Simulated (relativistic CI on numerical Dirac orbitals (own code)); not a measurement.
## Electric-dipole transitions in Mc⁸⁰⁺

Method of calculation: Dirac-Coulomb-Breit CI, orbitals from a KLI potential per configuration, model QED, unscaled Slater integrals (own radial code, finite nucleus).

Configuration list (outside the closed core [Ar] 3d10): 4s²4p⁵, 4s²4p⁴4d, 4s4p⁶, 4s²4p⁴4f, 4s4p⁵4d, 4s4p⁵4f, 4s²4p³4d4f, 4s4p⁴4d², 4p⁶4d, 4p⁶4f, 4p⁵4d², 4p⁴4d³, 4p⁴4d²4f. Double excitations out of closed p, d and f shells are left out; levels of such configurations are missing from the list, as are those of other unlisted configurations, and high levels can miss mixing partners.

```csv
λ vac (nm),Lower,Upper,A (s⁻¹),gf,Branching (%)
0.85732,4s²4p⁵ ²P°3/2 [1],4s²4p⁴4d ²P1/2 [94],1.01e+14,2.22e+00,100.0
0.85868,4s²4p⁵ ²P°3/2 [1],4s²4p⁴4d ²P3/2 [91],6.19e+13,2.74e+00,99.9
0.86020,4s²4p⁵ ²P°3/2 [1],4s²4p⁴4d ²D5/2 [90],6.07e+13,4.04e+00,100.0
0.90312,4s²4p⁴4d ²D3/2 [2],4s4p⁵4d ²P°1/2 [120],3.65e+13,8.93e-01,43.8
0.90407,4s²4p⁴4d ²F7/2 [7],4s4p⁵4d ²F°7/2 [127],1.55e+13,1.52e+00,19.1
0.90526,4s²4p⁴4d ⁴F9/2 [8],4s4p⁵4d ²F°7/2 [127],4.01e+13,3.94e+00,49.2
0.90529,4s²4p⁴4d ⁴D5/2 [3],4s4p⁵4d ²D°3/2 [122],3.81e+13,1.87e+00,45.6
0.90803,4s²4p⁴4d ²F7/2 [5],4s4p⁵4d ²F°5/2 [121],5.20e+13,3.85e+00,63.1
0.91552,4s²4p⁴4d ²D5/2 [12],4s4p⁵4d ²P°3/2 [130],5.01e+13,2.52e+00,66.1
0.91628,4s²4p⁴4d ²D5/2 [10],4s4p⁵4d ²D°5/2 [128],4.35e+13,3.29e+00,57.7
0.91828,4s²4p⁴4d ²D3/2 [6],4s4p⁵4d ²D°3/2 [122],3.25e+13,1.64e+00,38.9
0.91938,4s²4p⁴4d ²F7/2 [7],4s4p⁵4d ⁴D°7/2 [125],1.27e+13,1.29e+00,36.7
0.91944,4s²4p⁴4d ²P1/2 [9],4s4p⁵4d ²D°3/2 [126],2.77e+13,1.40e+00,59.9
0.91997,4s²4p⁴4d ²D3/2 [6],4s4p⁵4d ²F°5/2 [121],2.05e+13,1.56e+00,24.9
0.92224,4s²4p⁴4d ²F7/2 [7],4s4p⁵4d ²D°5/2 [124],3.03e+13,2.32e+00,77.1
0.92552,4s²4p⁴4d ²F7/2 [5],4s4p⁵4d ²F°7/2 [119],2.93e+13,3.01e+00,84.2
0.92555,4s²4p⁴4d ⁴D5/2 [3],4s4p⁵4d ⁴D°5/2 [118],2.47e+13,1.90e+00,67.1
0.92983,4s²4p⁵ ²P°3/2 [1],4s4p⁶ ²S1/2 [57],3.55e+13,9.20e-01,99.7
0.93276,4s²4p⁴4d ⁴F9/2 [8],4s4p⁵4d ⁴F°9/2 [123],2.72e+13,3.55e+00,80.1
0.93471,4s²4p⁴4d ²D5/2 [12],4s4p⁵4d ²F°7/2 [127],1.64e+13,1.72e+00,20.1
2.2484,4s²4p⁴4d ⁴D5/2 [3],4s²4p⁴4f ²G°7/2 [15],1.67e+12,1.01e+00,76.3
2.2516,4s²4p⁴4d ²F7/2 [5],4s²4p⁴4f ²G°9/2 [17],2.24e+12,1.70e+00,97.9
2.2974,4s²4p⁴4f ²F°7/2 [22],4s²4p³4d4f ²G9/2 [103],3.38e+12,2.68e+00,n/a
2.2993,4s²4p⁵ ²P°3/2 [1],4s²4p⁴4d ²D5/2 [12],6.05e+12,2.88e+00,100.0
2.3036,4s²4p⁴4f ²G°9/2 [17],4s²4p³4d4f ²H11/2 [74],4.99e+12,4.77e+00,n/a
2.3232,4s²4p⁴4f ²G°7/2 [15],4s²4p³4d4f ²G9/2 [72],4.21e+12,3.40e+00,n/a
2.3287,4s²4p⁵ ²P°3/2 [1],4s²4p⁴4d ²P3/2 [11],4.35e+12,1.42e+00,100.0
2.3290,4s²4p⁴4f ⁴G°11/2 [20],4s²4p³4d4f ⁴H13/2 [96],4.06e+12,4.63e+00,n/a
2.9171,4s²4p⁴4d ²F7/2 [7],4s²4p⁴4f ²G°9/2 [19],9.66e+11,1.23e+00,89.0
2.9206,4s²4p⁴4d ⁴F9/2 [8],4s²4p⁴4f ⁴G°11/2 [20],1.12e+12,1.72e+00,100.0
```

Terms are leading LS components. Brackets give the number of a level in order of energy, since labels repeat. The list gives strong lines, with weight on those to low levels, without lines whose two gauges differ by over a factor of 2.5, among the lowest 200 of 2132 levels, so that lines to higher ones, which can be the strongest, are missing. Levels whose partners in the same complex of configurations lie outside the list can be far off, and so can their lines. Rates are taken at the computed energies, electric ones in the length gauge.

At this charge energies of transitions that change n are usually good to better than 1 %, and those within a shell (Δn = 0) to a few per cent.

LS names give the leading component of a level, which can be under half, so a name can repeat, a term be missing and a line seem to break the LS rules.

Cost: the calculation behind this needed 1.3 s on one thread of Arm Neoverse V2. The host was shared with other jobs.
